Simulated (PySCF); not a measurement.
C7H10F (doublet state).
Structure used (GFN2-xTB), in Å, numbered top down from 1:
```
atom  x, y, z in Å
C1    -2.2024    1.1260   -0.3674
C2    -2.0177   -0.1571   -0.6094
C3    -1.4803   -1.1442    0.3934
F4    -1.3613   -0.5579    1.6560
C5    -0.1855   -1.6442   -0.0775
C6     1.0405   -1.2451   -0.1997
C7     1.5609    0.1464    0.1258
C8     2.0766    0.8312   -1.1332
H9    -2.0007    1.5522    0.6010
H10   -2.5733    1.7957   -1.1239
H11   -2.2133   -0.5951   -1.5778
H12   -2.1954   -1.9711    0.5336
H13    1.7979   -1.9169   -0.5869
H14    2.3700    0.0390    0.8520
H15    0.7632    0.7350    0.5776
H16    2.4487    1.8251   -0.8945
H17    2.8859    0.2581   -1.5809
H18    1.2773    0.9292   -1.8646
```

The hyperfine couplings belong to this conformer and change with its torsions.

As a line formula: `C(C)/C=[C]\[C@H](C=C)F` [radical].

The calculation used PySCF 2.14.0, UKS B3LYP, pcH-1 on C F H, non-relativistic, mean-field spin-orbit, GIAO. One conformer (not necessarily the lowest) at the GFN2-xTB geometry, without solvent, vibrations or thermal averaging. A GFN2-xTB geometry isn't a minimum of the functional, and hyperfine couplings can be far from their values at a DFT geometry. The SCF solution wasn't tested for stability.

**Question.** Match the computed a_iso(13C) values +285.9, +69.8, +47.8, +15.2, -14.3, -7.2, -0.8 MHz with the sites C1; C2; C3; C5; C6; C7; C8.

**Answer.** 
```json
{"site": "C1", "a_iso (MHz)": "-0.8", "ρ(0) (bohr⁻³)": "-0.0007", "position": "3 bonds from C5", "distance from C5 (Å)": "3.44", "spin population": "0.00", "largest |T| (MHz)": "0.8"}
{"site": "C2", "a_iso (MHz)": "+15.2", "ρ(0) (bohr⁻³)": "+0.0135", "position": "2 bonds from C5", "distance from C5 (Å)": "2.42", "spin population": "+0.01", "largest |T| (MHz)": "4.7"}
{"site": "C3", "a_iso (MHz)": "+47.8", "ρ(0) (bohr⁻³)": "+0.0425", "position": "1 bond from C5", "distance from C5 (Å)": "1.47", "spin population": "-0.02", "largest |T| (MHz)": "8.9"}
{"site": "C5", "a_iso (MHz)": "+285.9", "ρ(0) (bohr⁻³)": "+0.2543", "position": "largest spin population", "distance from C5 (Å)": "0.00", "spin population": "+0.98", "largest |T| (MHz)": "138.9"}
{"site": "C6", "a_iso (MHz)": "-14.3", "ρ(0) (bohr⁻³)": "-0.0127", "position": "1 bond from C5", "distance from C5 (Å)": "1.30", "spin population": "-0.15", "largest |T| (MHz)": "18.5"}
{"site": "C7", "a_iso (MHz)": "+69.8", "ρ(0) (bohr⁻³)": "+0.0621", "position": "2 bonds from C5", "distance from C5 (Å)": "2.51", "spin population": "+0.08", "largest |T| (MHz)": "16.2"}
{"site": "C8", "a_iso (MHz)": "-7.2", "ρ(0) (bohr⁻³)": "-0.0064", "position": "3 bonds from C5", "distance from C5 (Å)": "3.52", "spin population": "0.00", "largest |T| (MHz)": "0.7"}
```

ρ(0) is the spin density at the nucleus and T the dipolar tensor; entries for several nuclei are means. Largest spin populations (Mulliken): C5 (+0.98), C6 (-0.15) and C7 (+0.08). No atom but C5 exceeds +0.15.

The spin density at the nucleus, in bohr⁻³, is negative for C6 (-0.0127), C8 (-0.0064) and H15 (-0.0013), for instance. A restricted open-shell determinant has no negative spin density anywhere; here it arises because α and β orbitals differ (spin polarisation).

Nuclei that the bonding pattern makes equivalent are averaged, as if the motion that swaps them (rotation, inversion, ring flip) were fast.

Time and hardware: the PySCF run behind this (18 atoms in its input) took 2.3 min of wall time on one thread (processor not recorded).
